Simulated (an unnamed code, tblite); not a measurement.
Removing and adding an electron: Ni(tmeda)(SMe)2 (C8H22N2NiS2). Total charge 0; singlet. Geometry: PBE-D4/def2-SVP. The unnamed code, gas phase; energy differences of separate SCF runs; the oxidised species was run as a doublet alone; the reduced species was run as a doublet alone.

```xyz
35

Ni   -0.352    0.215    0.328
N    -0.325   -1.321   -1.024
C    -0.309   -2.590   -0.270
C    -1.509   -1.293   -1.907
C     0.911   -1.132   -1.816
C     2.034   -0.666   -0.911
N     1.608    0.537   -0.161
C     1.675    1.757   -0.991
C     2.449    0.718    1.039
H    -0.264   -3.465   -0.961
H    -1.237   -2.640    0.334
H     0.558   -2.625    0.415
H    -1.472   -2.127   -2.646
H    -1.545   -0.327   -2.446
H    -2.408   -1.375   -1.263
H     0.701   -0.367   -2.590
H     1.194   -2.066   -2.356
H     2.964   -0.472   -1.496
H     2.281   -1.453   -0.171
H     2.724    1.964   -1.313
H     1.298    2.603   -0.385
H     1.036    1.654   -1.888
H     3.516    0.878    0.756
H     2.053    1.590    1.597
H     2.372   -0.180    1.682
S    -0.443    2.054    1.513
C    -0.591    1.545    3.262
H    -1.457    0.861    3.372
H    -0.756    2.457    3.873
H     0.325    1.038    3.631
S    -2.334   -0.357    1.062
C    -3.490    0.947    0.510
H    -3.119    1.933    0.852
H    -4.481    0.742    0.963
H    -3.608    0.963   -0.595
```

The xTB rows come from tblite. LC-ωPBE has ω = 0.4 bohr⁻¹. Single mean-field runs in def2-TZVP are fitted with def2-universal-jkfit. HOMO above LUMO, or a gap near zero within one spin, warns that the state may not be the lowest or that an electron is smeared out.

| level | −HOMO (eV) | vertical IE (eV) | −LUMO (eV) | vertical EA (eV) | HOMO–LUMO gap (eV) | IE − EA (eV) | remarks |
| --- | --- | --- | --- | --- | --- | --- | --- |
| GFN1-xTB | 9.01 | 11.68 | 7.54 | 4.80 | 1.47 | 6.88 | – |
| GFN2-xTB | 8.45 | 10.89 | 7.50 | 5.05 | 0.95 | 5.83 | – |
| PBE-D4/def2-TZVP | 3.56 | – | 2.04 | -0.11 | 1.52 | – | HOMO above zero (-1 doublet), restricted SCF unstable in HF (singlet) |
| revPBE-D4/def2-TZVP | 3.48 | – | 1.94 | -0.06 | 1.54 | – | HOMO above zero (-1 doublet), restricted SCF unstable in HF (singlet) |
| r2SCAN-D4/def2-TZVP | 3.79 | 6.20 | 1.92 | -0.08 | 1.87 | 6.28 | HOMO above zero (-1 doublet), gap within one spin near zero (+1 doublet), restricted SCF unstable in HF (singlet) |
| B97M-V/def2-TZVP | 4.01 | 6.35 | 1.87 | -0.06 | 2.14 | 6.41 | HOMO above zero (-1 doublet), gap within one spin near zero (+1 doublet), restricted SCF unstable in HF (singlet) |
| PBE0-D4/def2-TZVP | 4.90 | 6.45 | 0.83 | 0.12 | 4.07 | 6.32 | HOMO above zero (-1 doublet), restricted SCF unstable in HF (singlet), spin-contaminated (⟨S²⟩ 0.85) (+1 doublet) |
| LC-ωPBE/def2-TZVP | 7.46 | 6.59 | -1.16 | 0.14 | 8.62 | 6.46 | restricted SCF unstable in HF (singlet) |

Relaxing the oxidised species (PBE-D4/def2-SVP) changes its energy by -0.41 eV at PBE0-D4/def2-TZVP, so the adiabatic ionisation energy to this nearest minimum is 6.04 eV. The relaxed charge 1 doublet is spin-contaminated (final ⟨S²⟩ up to 0.90, 0.75 for a pure state).  Run but left out: PBE-D4/def2-TZVP, revPBE-D4/def2-TZVP (charge +1 doublet: an occupied level 0.13 to 0.14 eV above an empty one).   A HOMO above zero means that the electron is unbound at that level or that self-interaction error raises the level; the energy of removing that electron tells which. Raw xTB energy differences between charge states are shifted by several eV; the methods need an empirical correction for them. Sets without diffuse functions give affinities that are too small. A negative affinity means that the extra electron isn't bound; its size then hangs on the basis.

Wall time of the runs with 35 atoms in the input: PBE-D4/def2-TZVP single point in the unnamed code (2 runs), 6.5 to 7.5 s each on one NVIDIA H100 GPU, with 2 threads; revPBE-D4/def2-TZVP single point in the unnamed code (2 runs), 6.5 to 7.5 s each on one NVIDIA H100 GPU, with 2 threads; LC-wPBE/def2-TZVP single point in the unnamed code (3 runs), 6.5 to 11 s each on one NVIDIA H100 GPU, with 2 threads; r2SCAN-D4/def2-TZVP single point in the unnamed code (3 runs), 7.5 to 15 s each on one NVIDIA H100 GPU, with 2 threads; B97M-V/def2-TZVP single point in the unnamed code (3 runs), 9 to 20 s each on one NVIDIA H100 GPU, with 2 threads; PBE0-D4/def2-TZVP single point in the unnamed code (4 runs), 7.5 to 22 s each on one NVIDIA H100 GPU, with 2 threads. They ran on 2 threads of AMD EPYC 7R13, plus one NVIDIA H100 GPU. The hosts and some GPUs were shared with other jobs. The unnamed code was a development build.
